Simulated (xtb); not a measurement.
C4H10As, doublet, at a GFN2-xTB geometry; GFN1-xTB run with xtb.

The xtb input:
```
$ xtb mol.xyz --gfn 1 --uhf 1 --ohess --json

# file mol.xyz
15

C     -0.65911619     1.09436403     1.46604525
C     -0.60916152    -0.09829402     0.51516380
C     -0.38792113    -1.37923427     1.31475682
C     -1.92537686    -0.19577019    -0.25048770
As     0.88882619     0.14725814    -0.81441919
H     -1.47490778     0.98134445     2.18134341
H     -0.81725212     2.02143534     0.91361389
H      0.27335126     1.18144945     2.02371469
H     -0.34948175    -2.24514678     0.65266427
H     -1.19935885    -1.53196591     2.02762614
H      0.54863950    -1.32948309     1.87014285
H     -1.90795456    -1.04277883    -0.93747161
H     -2.10028033     0.71144447    -0.83018107
H     -2.76390177    -0.32954047     0.43357062
H      1.94933619     0.19732951     0.26794118
```

Question: Predict the main parts of the log of this xtb run.

Answer: 
```
   ID    Z sym.   atoms
    1    6 C      1-4
    2   33 As     5
    3    1 H      6-15

           -------------------------------------------------
          |                Calculation Setup                |
           -------------------------------------------------

           -------------------------------------------------
          |                 G F N 1 - x T B                 |
           -------------------------------------------------

          ...................................................
          :                      SETUP                      :
          :.................................................:
          :  # basis functions                  46          :
          :  # atomic orbitals                  45          :
          :  # shells                           31          :
          :  # electrons                        31          :
          :  # halogen bonds                     0          :
          :  max. iterations                   250          :
          :  Hamiltonian                  GFN1-xTB          :
          :  restarted?                      false          :
          :  GBSA solvation                  false          :
          :  PC potential                    false          :
          :  electronic temp.          300.0000000     K    :
          :  accuracy                    1.0000000          :
          :  -> integral cutoff          0.2500000E+02      :
          :  -> integral neglect         0.1000000E-07      :
          :  -> SCF convergence          0.1000000E-05 Eh   :
          :  -> wf. convergence          0.2000000E-04 e    :
          :  Broyden damping             0.4000000          :
          :  net charge                          0          :
          :  unpaired electrons                  1          :
          ...................................................

 iter      E             dE          RMSdq      gap      omega  full diag
   1    -16.2802920 -0.162803E+02  0.738E+00    3.05       0.0  T
   2    -16.3072110 -0.269190E-01  0.444E+00    4.11       1.0  T
   3    -16.0941050  0.213106E+00  0.323E+00    2.39       1.0  T
   4    -16.3579918 -0.263887E+00  0.354E-01    3.67       1.0  T
   5    -16.3595985 -0.160671E-02  0.140E-01    3.78       1.0  T
   6    -16.3600325 -0.434038E-03  0.239E-02    3.73       1.1  T
   7    -16.3600514 -0.188783E-04  0.744E-03    3.74       3.5  T
   8    -16.3600519 -0.520334E-06  0.360E-03    3.74       7.2  T
   9    -16.3600524 -0.520557E-06  0.174E-04    3.74     148.0  T
  10    -16.3600524 -0.100548E-08  0.161E-05    3.74    1603.8  T

   *** convergence criteria satisfied after 10 iterations ***

         :::::::::::::::::::::::::::::::::::::::::::::::::::::
         ::                     SUMMARY                     ::
         :::::::::::::::::::::::::::::::::::::::::::::::::::::
         :: total energy             -16.171039045842 Eh    ::
         :: gradient norm              0.008175517204 Eh/a0 ::
         :: HOMO-LUMO gap              3.739186112782 eV    ::
         ::.................................................::
         :: SCC energy               -16.360052440795 Eh    ::
         :: -> electrostatic           0.002233801962 Eh    ::
         :: repulsion energy           0.195148810285 Eh    ::
         :: dispersion energy         -0.006135415332 Eh    ::
         :: halogen bond corr.         0.000000000000 Eh    ::
         :: add. restraining           0.000000000000 Eh    ::
         :: total charge              -0.000000000000 e     ::
         :::::::::::::::::::::::::::::::::::::::::::::::::::::

      -----------------------------------------------------------
     |                   =====================                   |
     |                        A N C O P T                        |
     |                   =====================                   |
     |               Approximate Normal Coordinate               |
[...]
 * total energy  :   -16.1710390 Eh     change       -0.1765699E-11 Eh
 * total energy  :   -16.1711307 Eh     change       -0.9161415E-04 Eh
 * total energy  :   -16.1711469 Eh     change       -0.1624609E-04 Eh
 * total energy  :   -16.1711479 Eh     change       -0.1039819E-05 Eh
   *** GEOMETRY OPTIMIZATION CONVERGED AFTER 4 ITERATIONS ***
         :: total energy             -16.171147945918 Eh    ::
[...]
  41:  0.00  42:  0.00  43:  0.00  44:  0.00  45:  0.00
 output can be read by thermo (or use thermo option).
 writing <g98.out> molden fake output.
 recommended (thermochemical) frequency scaling factor: 1.0
           -------------------------------------------------
          |             Thermodynamic Functions             |
           -------------------------------------------------

cs  symmetry found (for desy threshold:  0.10E+00) used in thermo

          ...................................................
          :                      SETUP                      :
          :.................................................:
          :  # frequencies                          39      :
          :  # imaginary freq.                       0      :
          :  linear?                             false      :
          :  only rotor calc.                    false      :
          :  symmetry                               cs      :
          :  rotational number                       1      :
          :  scaling factor                  1.0000000      :
          :  rotor cutoff                   50.0000000 cm⁻¹ :
          :  imag. cutoff                  -20.0000000 cm⁻¹ :
          :.................................................:

    mode    ω/cm⁻¹     T·S(HO)/kcal·mol⁻¹    T·S(FR)/kcal·mol⁻¹   T·S(vib)
   ------------------------------------------------------------------------
       1    144.75    -0.81696 ( 98.60%)    -0.74148 (  1.40%)    -0.81590
       2    193.11    -0.65525 ( 99.55%)    -0.65613 (  0.45%)    -0.65526
       3    211.66    -0.60504 ( 99.69%)    -0.62897 (  0.31%)    -0.60511
       4    218.00    -0.58904 ( 99.72%)    -0.62023 (  0.28%)    -0.58913
       5    234.70    -0.54940 ( 99.79%)    -0.59837 (  0.21%)    -0.54950
       6    247.23    -0.52183 ( 99.83%)    -0.58297 (  0.17%)    -0.52194
       7    281.66    -0.45426 ( 99.90%)    -0.54436 (  0.10%)    -0.45435
   ------------------------------------------------------------------------

   temp. (K)  partition function   enthalpy   heat capacity  entropy
                                   cal/mol     cal/K/mol   cal/K/mol   J/K/mol
 298.15  VIB   39.3                 3197.882     21.653     18.018
         ROT  0.206E+06              888.752      2.981     27.299
         INT  0.810E+07             4086.634     24.634     45.317
         TR   0.148E+28             1481.254      4.968     40.551
         TOT                        5567.8880    29.6020    85.8679   359.2714

       T/K    H(0)-H(T)+PV         H(T)/Eh          T*S/Eh         G(T)/Eh
   ------------------------------------------------------------------------
    298.15    0.887299E-02    0.134962E+00    0.407986E-01    0.941630E-01
   ------------------------------------------------------------------------

         :::::::::::::::::::::::::::::::::::::::::::::::::::::
         ::                  THERMODYNAMIC                  ::
         :::::::::::::::::::::::::::::::::::::::::::::::::::::
         :: total free energy         -16.076984904509 Eh   ::
         ::.................................................::
         :: total energy              -16.171147945918 Eh   ::
         :: zero point energy           0.126088668914 Eh   ::
         :: G(RRHO) w/o ZPVE           -0.031925627505 Eh   ::
         :: G(RRHO) contrib.            0.094163041409 Eh   ::
         :::::::::::::::::::::::::::::::::::::::::::::::::::::

optimized geometry written to: xtbopt.xyz

           -------------------------------------------------
          | TOTAL ENERGY              -16.171147945918 Eh   |
          | TOTAL ENTHALPY            -16.036186282691 Eh   |
          | TOTAL FREE ENERGY         -16.076984904509 Eh   |
          | GRADIENT NORM               0.000291793443 Eh/α |
          | HOMO-LUMO GAP               3.785096248490 eV   |
           -------------------------------------------------

normal termination of xtb
```
